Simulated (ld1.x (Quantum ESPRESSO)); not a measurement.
## Ir (Z = 77): excitation energies, all-electron against TM semilocal

| Item | Value |
| --- | --- |
| Element | Ir (Z = 77) |
| Generator | ld1.x (Quantum ESPRESSO) 7.5 |
| Type | norm-conserving Troullier–Martins (semilocal form) |
| Functional | PBEsol |
| Relativity | scalar-relativistic |
| Frozen core | [Kr] 4d10 4f14 |
| Valence charge | 17 |
| Reference configuration | 5s2 5p6 5d7.5 6s1.5 6p0 |
| Partial waves | 5s (bound): rc 1.70 bohr; 5d (bound): rc 2.35 bohr; 5p (bound): rc 1.15 bohr |
| Local potential | the p channel |
| Core correction | a·sin(br)/r model core, default radius (core density twice the valence density) |

Occupied shells without a wave of their own: 6s. They enter only through the test configuration that unscreens the potential, and ld1.x also counts them in the model core charge.

Energies are relative to the spin-unpolarised reference configuration 5s2 5p6 5d7.5 6s1.5 6p0; without spin polarisation the order of configurations can differ from experiment. Not all tests gave a result: 1 of 7 tests not solved or not reliable (1 of them converged, to errors over 20 eV). Left out of the table: 5s2 5p6 5d7 6s2 6p0 (converged, but collapsed or in another state, printed error -24.9 eV).

ld1.x takes every shell without a wave as core, so the model core holds the 6s electrons as well and exchange and correlation see them twice. This cancels in the reference configuration, but the file is broken for other ones, and its errors say nothing about a proper core correction.

```json
{"valence configuration": "5s2 5p6 5d7 6s1 6p0", "charge": "+1", "ΔE all-electron (eV)": "10.206", "error AE − PS (meV)": "-19700"}
{"valence configuration": "5s2 5p6 5d7 6s0 6p0", "charge": "+2", "ΔE all-electron (eV)": "27.702", "error AE − PS (meV)": "-10867"}
{"valence configuration": "5s2 5p6 5d8 6s0 6p0", "charge": "+1", "ΔE all-electron (eV)": "8.956", "error AE − PS (meV)": "-7764"}
{"valence configuration": "5s2 5p6 5d7 6s0 6p1", "charge": "+1", "ΔE all-electron (eV)": "16.756", "error AE − PS (meV)": "-9311"}
{"valence configuration": "5s2 5p6 5d6 6s2 6p0", "charge": "+1", "ΔE all-electron (eV)": "12.505", "error AE − PS (meV)": "+1706"}
{"valence configuration": "5s2 5p5 5d7 6s2 6p0", "charge": "+1", "ΔE all-electron (eV)": "61.257", "error AE − PS (meV)": "+1673"}
```

Levels in the configuration 5s2 5p6 5d7 6s0 6p1:

```tsv
level	all-electron (eV)	pseudo (eV)
5s	-108.037	-112.604
5p	-64.746	-68.495
5d	-16.871	-19.684
6p	-8.040	-9.233
```

These tests converged, but a pseudo level misses the all-electron one widely, so the file describes the atom poorly there or has found another state: 5s2 5p6 5d7 6s1 6p0: 5s by 8.2 eV; 5s2 5p6 5d7 6s0 6p0: 5d by 3.4 eV; 5s2 5p6 5d8 6s0 6p0: 5d by 2.7 eV; 5s2 5p6 5d7 6s0 6p1: 5d by 2.8 eV; 5s2 5p6 5d6 6s2 6p0: 6s by 5.8 eV; 5s2 5p5 5d7 6s2 6p0: 6s by 6.2 eV (a node warning on the way).

The potential misses its own reference levels by up to 4.5 eV, so it is not fit for use.

Timing: the run behind this took 2.4 s of wall time on one thread (processor not recorded).
